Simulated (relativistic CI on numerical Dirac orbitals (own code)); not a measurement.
Forbidden lines of Ds100+

Calculated at this level of theory: Dirac-Coulomb-Breit CI, KLI orbitals optimised for each configuration, model QED (radiative potential, 1s self-energy scaled to tabulated hydrogen-like ionisation energies), unscaled Slater integrals (own radial code, finite nucleus).

Configuration list (outside the closed core 1s2): 2s²2p⁶, 2s²2p⁵3s, 2s²2p⁵3p, 2s²2p⁵3d, 2s2p⁶3s, 2s²2p⁵4s, 2s2p⁶3p, 2s²2p⁵4p, 2s²2p⁴3s², 2s²2p⁵4d, 2s²2p⁵4f, 2s2p⁶3d, 2s²2p⁴3s3p, 2s²2p⁵5s, 2s²2p⁴3s3d, 2s²2p⁵5p, 2s²2p⁴3p², 2s²2p⁵5d, 2s²2p⁵5f, 2s²2p⁵5g, 2s²2p⁴3p3d, 2s²2p⁴3d², 2s2p⁵3s², 2s2p⁶4s, 2s2p⁶4p, 2s2p⁵3s3p, 2s2p⁶4d, 2s2p⁶4f, 2s2p⁵3s3d, 2s2p⁵3p², 2s2p⁵3p3d, 2s2p⁶5s, 2s2p⁶5p, 2s2p⁶5d, 2s2p⁶5f, 2s2p⁶5g. Levels of other configurations are missing.

```csv
λ vac (nm),Lower,Upper,Type,A (s⁻¹),gf,Branching (%)
0.03817,2s²2p⁶ ¹S0 [1],2s2p⁶3d ¹D2 [93],E2,1.99e+14,2.18e-02,11.2
0.03882,2s²2p⁶ ¹S0 [1],2s2p⁶3d ³D2 [90],E2,1.23e+14,1.39e-02,6.7
0.03901,2s²2p⁶ ¹S0 [1],2s²2p⁵5f ¹D2 [79],E2,6.67e+13,7.60e-03,8.3
0.03927,2s²2p⁶ ¹S0 [1],2s²2p⁵3d ³P°2 [62],M2,2.03e+12,2.35e-04,2.7
0.04030,2s²2p⁶ ¹S0 [1],2s²2p⁵3p ³P1 [51],M1,3.47e+12,2.53e-04,2.7
0.04030,2s²2p⁶ ¹S0 [1],2s²2p⁵3p ³D2 [50],E2,1.38e+13,1.68e-03,10.0
0.04328,2s²2p⁶ ¹S0 [1],2s²2p⁵4f ¹D2 [45],E2,9.64e+13,1.35e-02,6.3
0.04401,2s²2p⁶ ¹S0 [1],2s²2p⁵4p ³P2 [28],E2,4.69e+12,6.81e-04,2.5
0.05734,2s²2p⁶ ¹S0 [1],2s²2p⁵3d ¹D°2 [15],M2,3.55e+12,8.76e-04,62.5
0.05951,2s²2p⁶ ¹S0 [1],2s²2p⁵3p ³P2 [8],E2,1.12e+13,2.97e-03,8.6
0.06793,2s²2p⁵3p ³D2 [4],2s²2p⁴3p² ³P0 [103],E2,2.39e+13,1.65e-03,51.6
0.06837,2s²2p⁵3p ³D2 [4],2s²2p⁴3p² ³P2 [102],M1,1.89e+12,6.61e-04,4.2
0.06837,2s²2p⁵3p ³D2 [4],2s²2p⁴3p² ³P2 [102],E2,1.63e+13,5.70e-03,35.9
0.06838,2s²2p⁵3p ³P1 [5],2s²2p⁴3p² ³P2 [102],M1,1.89e+12,6.61e-04,4.2
0.06838,2s²2p⁵3p ³P1 [5],2s²2p⁴3p² ³P2 [102],E2,6.94e+12,2.43e-03,15.3
0.06842,2s²2p⁵3s ³P°2 [2],2s²2p⁴3s3p ³D°3 [97],E2,1.40e+13,6.88e-03,4.1
0.06889,2s²2p⁶ ¹S0 [1],2s²2p⁵3p ³P1 [5],M1,2.50e+12,5.33e-04,97.2
0.06890,2s²2p⁶ ¹S0 [1],2s²2p⁵3p ³D2 [4],E2,9.08e+12,3.23e-03,99.3
0.11581,2s²2p⁵3d ³F°3 [11],2s²2p⁵5g ³H°5 [82],E2,1.09e+13,2.41e-02,2.3
0.12143,2s²2p⁵3d ³F°4 [14],2s²2p⁵5g ³H°6 [86],E2,1.17e+13,3.36e-02,2.6
0.12178,2s²2p⁵3d ³D°3 [16],2s²2p⁵5g ³G°5 [89],E2,9.68e+12,2.37e-02,2.1
0.12368,2s²2p⁵3p ³P1 [5],2s²2p⁵3p ³P0 [25],M1,7.46e+12,1.71e-03,18.5
0.12435,2s²2p⁵3d ³F°4 [14],2s²2p⁵3d ³F°3 [63],M1,4.32e+12,7.01e-03,8.9
0.12454,2s²2p⁵3d ³F°3 [11],2s²2p⁵3d ³F°2 [56],M1,5.25e+12,6.10e-03,5.5
0.12454,2s²2p⁵3p ¹P1 [7],2s²2p⁵3p ³P1 [51],M1,3.12e+12,2.17e-03,2.4
0.12455,2s²2p⁵3p ³D3 [6],2s²2p⁵3p ³D2 [50],M1,5.23e+12,6.08e-03,3.8
0.12459,2s²2p⁵3d ¹D°2 [15],2s²2p⁵3d ³P°2 [62],M1,2.77e+12,3.22e-03,3.6
0.12482,2s²2p⁵3p ³P2 [8],2s²2p⁵3p ³P1 [51],M1,3.11e+12,2.18e-03,2.4
0.12486,2s²2p⁵3s ¹P°1 [3],2s²2p⁵3s ³P°0 [22],M1,7.45e+12,1.74e-03,82.5
0.12494,2s²2p⁵3p ³D2 [4],2s²2p⁵3p ³D1 [24],M1,6.20e+12,4.35e-03,71.5
```

Terms are leading LS components. Brackets give the number of a level in order of energy, since labels repeat. The list gives strong lines, with weight on those to low levels, among the lowest 107 of 838 levels, so that lines to higher ones, which can be the strongest, are missing. Levels whose partners in the same complex of configurations lie outside the list can be far off, and so can their lines. Rates are taken at the computed energies, electric ones in the length gauge.

At this charge energies of transitions that change n are usually good to better than 1 %, and those within a shell (Δn = 0) to a few per cent.

LS names give the leading component of a level, which can be under half, so a name can repeat, a term be missing and a line seem to break the LS rules.

Timing: the calculation behind this took 4.6 s on one thread (processor not recorded).
